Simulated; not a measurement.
One start relaxed at several levels (unnamed code in def2-TZVP with def2 ECPs; correlated levels with the program's default frozen cores; the program runs unrestricted): InCl, multiplicity 3.

```xyz
2

In    -0.7420    -0.6691    -0.6789
Cl     0.7420     0.6691     0.6789
```
Charge 0, spin multiplicity 3.

MP2 started from a stationary point reached with r2SCANh/def2-TZVP with def2 ECPs; CCSD(T) started from a stationary point reached with r2SCANh/def2-TZVP with def2 ECPs. Bonds are judged by distance (1.2 times the sum of covalent radii, 1.32 for bridging hydrogen, 1.5 where pieces are held stiffly; atoms across a flat four-ring of two O, N, S or halogen bridges, and doubly bridged s-block atoms, are not joined).

The multiplicity alone is fixed; the levels may sit in different spatial states.

```csv
level,first stationary point,lowering from it (kcal/mol),final structure,point group,Cl–In bonds (Å),lowest mode (cm⁻¹),"rough cost (core-s, shared machine)"
r2SCANh,minimum,0.0,same bonds,C∞v,2.348,330,60
CAM-B3LYP,minimum,0.0,same bonds,C∞v,2.364,315,50
MP2,minimum,0.0,same bonds,C∞v,2.326,360,100 (from a pre-relaxed start)
CCSD(T),minimum,0.0,same bonds,C∞v,2.350,338,1000 (from a pre-relaxed start)
```

Spin–orbit coupling is left out, which matters for heavy atoms.
r2SCANh: At this level the state lies 77.0 kcal/mol above the end found at multiplicity 1.
r2SCANh, CAM-B3LYP: At the end point <S²> = 2.01.
CAM-B3LYP: At this level the state lies 82.3 kcal/mol above the end found at multiplicity 1.
MP2: At this level the state lies 82.2 kcal/mol above the end found at multiplicity 1.
MP2, CCSD(T): At the end point <S²> of the reference = 2.01.
CCSD(T): At this level the state lies 79.8 kcal/mol above the end found at multiplicity 1.
CCSD(T): Frozen orbitals beyond the core potentials: 9.
